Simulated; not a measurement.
`BC(C)(C)Cl` + CH₄ → `BC(C)(C)C` + HCl  (formal exchange of groups at a C–Cl bond)

Calculated with an electronic-structure code (gas phase, PBE0-D4/def2-TZVP geometries, no zero-point term in ΔE). CCSD(T)/CBS adds triple-zeta CCSD(T) − MP2 to the extrapolated MP2 energy (def2 sets, frozen cores). This one scheme is used for every species. DFT in def2-TZVPP. B3LYP here is the variant with VWN-RPA as its local correlation; programs differ in this. Close contacts that the SMILES don't draw, and that count in the energies: Cl···B 2.09 Å in `BC(C)(C)Cl`.

`BC(C)(C)Cl`:

Cartesian coordinates in Å:
```
B 1.474 0.423 -0.555
C 0.101 -0.024 0.039
C -0.730 0.933 0.842
C -0.671 -1.147 -0.587
Cl 1.449 -0.762 1.169
H 1.964 -0.226 -1.431
H 1.916 1.491 -0.252
H -1.384 1.468 0.145
H -1.365 0.421 1.569
H -0.112 1.670 1.354
H -1.307 -1.667 0.135
H -0.013 -1.866 -1.074
H -1.323 -0.714 -1.353
```

CH₄:

```xyz
5

C     0.000    0.000    0.000
H    -0.606   -0.606   -0.673
H    -0.540    0.912    0.253
H     0.939    0.258   -0.490
H     0.207   -0.564    0.909
```

`BC(C)(C)C`:

```xyz
16

B     0.283   -0.324    1.582
C     0.083    0.066    0.089
C    -0.932   -1.047   -0.276
C     1.324   -0.087   -0.783
C    -0.568    1.426   -0.134
H     1.102   -1.144    1.890
H    -0.454    0.105    2.425
H    -1.208   -0.933   -1.331
H    -1.852   -0.982    0.312
H    -0.512   -2.050   -0.154
H     1.073    0.028   -1.844
H     2.074    0.671   -0.540
H     1.788   -1.067   -0.650
H     0.112    2.239    0.134
H    -0.841    1.561   -1.187
H    -1.474    1.539    0.467
```

HCl:

Cartesian coordinates in Å:
```
Cl -0.491 0.102 0.397
H 0.491 -0.102 -0.397
```

```tsv
level	ΔE (kJ/mol)	difference from CCSD(T)/CBS
r2SCAN-D4	38.1	15.5
PBE0-D4	32.4	9.8
B3LYP-D4	31.5	8.9
ωB97X-V	23.1	0.5
ωB97M-V	27.5	4.9
PBE	43.0	20.4
r2SCAN	38.7	16.1
PBE0	33.4	10.8
B3LYP	32.8	10.2
CCSD(T)/def2-TZVPP	20.5	-2.1
CCSD(T)/CBS	22.6	0
```

Largest T1 diagnostic among the species: 0.011.

In def2-TZVPP, CCSD(T) changes the Hartree–Fock value by +11.0 kJ/mol (the triples alone add +6.1 kJ/mol) and MP2 changes it by +13.5 kJ/mol. From PBE to PBE0 (25 % exact exchange), in def2-TZVPP and without D4, ΔE moves by −9.6 kJ/mol.

CCSD(T)/CBS has its own doubt, a few kJ/mol and more with outer-core shells, so smaller differences from it don't rank the levels.

Wall-clock times of runs on species here (2 to 16 atoms): B97M-V/def2-TZVPP single point (3 runs), 0.7 to 13 s each; PBE0-D4/def2-TZVPP single point (4 runs), 0.2 to 3.8 s each; B3LYP-D4/def2-TZVPP single point (4 runs), 0.25 to 7 s each; wB97X-V/def2-TZVPP single point (4 runs), 0.6 to 11 s each; wB97M-V/def2-TZVPP single point (4 runs), 0.8 to 16 s each; CCSD(T)/def2-TZVPP single point (4 runs), 0.25 s to 18 min each. They ran on 2 to 4 threads of Arm Neoverse V1 (where recorded). Some hosts were shared, and the program was a development build.
